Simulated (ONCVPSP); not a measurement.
**Logarithmic derivatives: curium, ONCV**

curium (Cm), optimised norm-conserving Vanderbilt (ONCV), made with ONCVPSP 4.0.1 (PBEsol, scalar-relativistic). Core [Xe] 4f14, reference 5d10 5f7 6s2 6p6 6d1.5 7s1.5. Waves: 6s+7s: rc 2.00 bohr, ncon 4, nbas 8, qcut 5.9 1/bohr, 2 projectors; 6p: rc 2.65 bohr, ncon 5, nbas 9, qcut 5 1/bohr, 1 projector; 5d+6d: rc 1.05 bohr, ncon 4, nbas 9, qcut 12.9 1/bohr, 2 projectors; 5f: rc 1.50 bohr, ncon 4, nbas 9, qcut 12.6 1/bohr, 2 projectors, debl 1.6 Ha. Local part: polynomial inside 1.05 bohr (lpopt 5, dvloc0 0 Ha). Core correction: none.

The phase is arctan(r·R′/R) of the radial function R(r), unwrapped; energies in Ha, scanned from -6 to 5 Ha. A pole is an energy at which the radial function vanishes at the test radius. The pseudo phase is shifted by a multiple of π to meet the all-electron one at the reference energy, and phase errors are pseudo minus all-electron; the curves can meet again beyond the range given. Levels narrower than the energy grid can be missing from the lists of poles. Where the grid stepped over a known ghost or core level, its pole and its step of π were put in at the level’s energy.

| channel | radius (bohr) | reference energy (Ha) | poles, all-electron | poles, pseudo | unbroken range about the reference energy with phases within 0.05 rad | phase error 1 Ha above the reference energy (rad) |
| --- | --- | --- | --- | --- | --- | --- |
| s | 2.03 | -0.16 | -1.62 | -1.62 | the whole range | -0.001 |
| p | 2.69 | -0.94 | -0.76, 2.89 | -5.34, -0.76, 2.34 | -5.3 to 0.2 | -0.026 |
| d | 1.06 | -0.07 | -1.69 | -1.69 | the whole range | +0.000 |
| f | 1.52 | -0.24 | 0.76 | 0.76 | the whole range | -0.000 |

Note: ghosts flagged at negative energy: s at -337.4 eV, p at -145.4 eV; no localised positive-energy state flagged. A true bound ghost makes a file unfit for plane-wave use.

Phases in the p channel:

```tsv
E (Ha)	all-electron	pseudo
-5.96	1.444	4.586
-5.68	1.440	4.582
-5.40	1.436	4.578
-5.12	1.431	1.431
-4.84	1.426	1.426
-4.56	1.421	1.420
-4.28	1.414	1.414
-4.00	1.407	1.407
-3.72	1.398	1.398
-3.44	1.388	1.388
-3.16	1.376	1.376
-2.88	1.361	1.361
-2.60	1.342	1.342
-2.32	1.317	1.316
-2.04	1.280	1.279
-1.76	1.217	1.216
-1.48	1.076	1.074
-1.20	0.356	0.348
-0.92	-1.368	-1.368
-0.64	-1.651	-1.652
-0.36	-1.778	-1.783
-0.08	-1.900	-1.915
0.20	-2.088	-2.135
0.48	-2.508	-2.691
0.76	-3.438	-3.744
1.04	-4.114	-4.266
1.32	-4.377	-4.465
1.60	-4.502	-4.568
1.88	-4.575	-4.634
2.16	-4.626	-4.684
2.44	-4.664	-4.727
2.72	-4.695	-4.772
3.00	-4.723	-4.826
3.28	-4.750	-4.909
3.56	-4.779	-5.087
3.84	-4.813	-5.798
4.12	-4.856	-7.223
4.40	-4.919	-7.565
4.68	-5.032	-7.679
4.96	-5.307	-7.738
```

Timing: the ONCVPSP run behind this took 9 s on one thread (processor not recorded). The command was `oncvpsp.x < Cm.dat > Cm.out`.
